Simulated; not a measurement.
Question: No94+, 8 electrons, occupied as [He] 2s2 2p4. All-electron calculation, non-relativistic Kohn-Sham, TPSS, spin-polarised, spherical densities, point nucleus; open shells are filled with parallel spins first (spin-orbit coupling, left out, can overturn this in heavy ions); meta-GGA in the generalised Kohn-Sham scheme; relativity is left out, which matters for an element this heavy. Program: a radial shooting solver on a logarithmic mesh with Libxc functionals. Some entries of the table are withheld. Estimate them.

orbital  occ.  eigenvalue (hartree)  r(max) (bohr)
1s up       1             -4982.698       0.009836
1s down     1             -4981.006       0.009835
2s up       1                   (1)            (2)
2s down     1                   (3)            (4)
2p up       3             -1165.035        0.04040
2p down     1             -1161.806        0.04044
3s up       0             -511.9445         0.1332
3s down     0             -511.2808         0.1333
3p up       0             -506.6427         0.1234
3p down     0             -505.8705         0.1236

Answer: 
(1) 2s up eigenvalue (hartree): -1180.117
(2) 2s up r(max) (bohr): 0.05240
(3) 2s down eigenvalue (hartree): -1177.516
(4) 2s down r(max) (bohr): 0.05244

The calculation behind this needed 0.09 s of wall time on one thread (processor not recorded).
